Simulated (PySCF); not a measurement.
Excitation energy of No⁺ by level of theory

No⁺ [Rn] 5f14 7s1 (2S) → No⁺ [Rn] 5f13 7s2 (2F), as a difference of total energies. Computed with PySCF 2.14 in cc-pVDZ-X2C, with scalar relativity by spin-free X2C-1e. Correlated levels: valence: [Xe] 4f14 5d10 frozen; valence and next inner shell: [Kr] 4d10 4f14 frozen. The calculations carry no spin-orbit coupling.

```csv
method,excitation energy (eV)
UHF,3.426
LDA,5.655
PBE,5.531
PBE0,5.169
r2SCAN,5.380
MP2 (valence),5.663
SCS-MP2 (valence),5.238
MP2 (valence and next inner shell),5.530
SCS-MP2 (valence and next inner shell),5.080
```

Problem. How much does correlation contribute at MP2 (valence and next inner shell)?

Solution. 5.530 − (3.426) = 2.104 eV, measured against UHF.

A first-order spin-orbit estimate (lowest level to lowest level, LS coupling) adds -1.087 eV.
